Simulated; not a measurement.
The same atomization along the group C, Si, Ge.

Gas-phase electronic energies from the program, PBE0-D4/def2-TZVP geometries. CCSD(T)/CBS adds triple-zeta CCSD(T) − MP2 to the extrapolated MP2 energy (def2 sets, frozen cores). This one scheme is used for every species, atoms too. DFT in def2-TZVPP. B3LYP here is the variant with VWN-RPA as its local correlation; programs differ in this. Open shells (•) are unrestricted, without spin–orbit coupling. Spin–orbit coupling would lower the free atoms: a little for C, Cl, F, Si; clearly for Ge. Bonds to Ge are less sure, by a few kJ/mol each and by 10 to 20 or more in all where they break to atoms, as the def2 sets lack core-valence functions. Scalar relativity is left out up to krypton.

```
                                   reaction  B2PLYP (kcal/mol)  PBE0-D4 (kcal/mol)  B3LYP-D4 (kcal/mol)
           `FC(F)Cl` → Cl• + 2 F• + C• + H•              411.2               420.6                413.2
      `F[SiH](F)Cl` → Cl• + 2 F• + Si• + H•              455.4               453.7                454.5
`[F][GeH]([F])[Cl]` → Cl• + 2 F• + Ge• + H•              383.7               383.3                381.4
```

Give the CCSD(T)/CBS values in the same order. (Best estimate.)

The calculation gave: 417.0, 465.2, 392.2 kcal/mol.

Largest T1 diagnostic: 0.012, for Si•.

For atomizations the MP2-based limit and the directly extrapolated one differ by several kJ/mol either way, and by 10 to 25 for some Ge, Se and Sn compounds, so smaller differences from it don't rank the levels.

Wall-clock times of runs on species here (5 atoms): PBE0-D4/def2-TZVPP single point (3 runs), 1.6 to 3.4 s each; B3LYP-D4/def2-TZVPP single point (3 runs), 2.4 to 4.8 s each; CCSD(T)/def2-TZVPP single point (3 runs), 12 to 27 s each; PBE0-D4/def2-TZVP relaxation (3 runs), 13 to 26 s each; PBE0-D4/def2-TZVP vibrational analysis (3 runs), 28 to 52 s each. They ran on 2 threads (processor not recorded). The program was a development build.
